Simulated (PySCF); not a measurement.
Re (SMILES [Re]), sextet (core potentials on Re).

Here is a job for PySCF.
```python
from pyscf import gto, scf, dft

mol = gto.Mole()
mol.atom = '''
    Re    0.000000    0.000000    0.000000
'''
mol.basis = 'def2-svp'
mol.ecp = {'Re': 'def2-svp'}
mol.charge = 0
mol.spin = 5
mol.verbose = 4
mol.build()

mf = dft.UKS(mol)
mf.xc = 'lda,vwn'
mf.kernel()
```

Task: What does this run give for the HOMO energy?

Result: 
```json
{
  "HOMO energy": "-5.08 eV"
}
```

This value belongs to the state on which the SCF converged, which isn't shown to be the lowest.
